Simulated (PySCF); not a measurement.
**Finite-field polarisability of Rn⁺ (radon, charge +1)**

[Xe] 4f14 5d10 6s2 6p5, 2P determinant. Calculation: PySCF 2.14, in ANO-RCC-VTZP; the spin-free X2C one-electron Hamiltonian (Gaussian nucleus). Frozen: [Xe] 4f14 5d10. Energy changes in a uniform field (μhartree):

```json
{"axis": "x", "F (au)": "0.0035", "HF": "-102.123", "MP2": "-102.095", "CCSD": "-102.004", "CCSD(T)": "-101.958"}
{"axis": "x", "F (au)": "0.007", "HF": "-408.497", "MP2": "-408.386", "CCSD": "-408.022", "CCSD(T)": "-407.838"}
{"axis": "y", "F (au)": "0.0034", "HF": "-102.828", "MP2": "-102.523", "CCSD": "-102.233", "CCSD(T)": "-102.208"}
{"axis": "y", "F (au)": "0.0068", "HF": "-411.322", "MP2": "-410.102", "CCSD": "-408.941", "CCSD(T)": "-408.840"}
```

By symmetry the remaining axis equals y.

(1) Derive α along x at CCSD(T) from the two fields.

(2) And the mean polarisability at each level?

Spin-orbit coupling, absent here, splits the open shell strongly.

The basis has no added diffuse functions, which lowers α.

Results:

(1) With ΔE = −αF²/2 − γF⁴/24, α = −(16 ΔE(F) − ΔE(2F))/(6F²) = 16.65 bohr³.

(2) The components xx, yy, zz at CCSD(T) are 16.65, 17.68, 17.68, the third axis being equal by symmetry to one of the two computed. Means: HF 17.42, MP2 17.38, CCSD 17.34, CCSD(T) 17.34 bohr³.
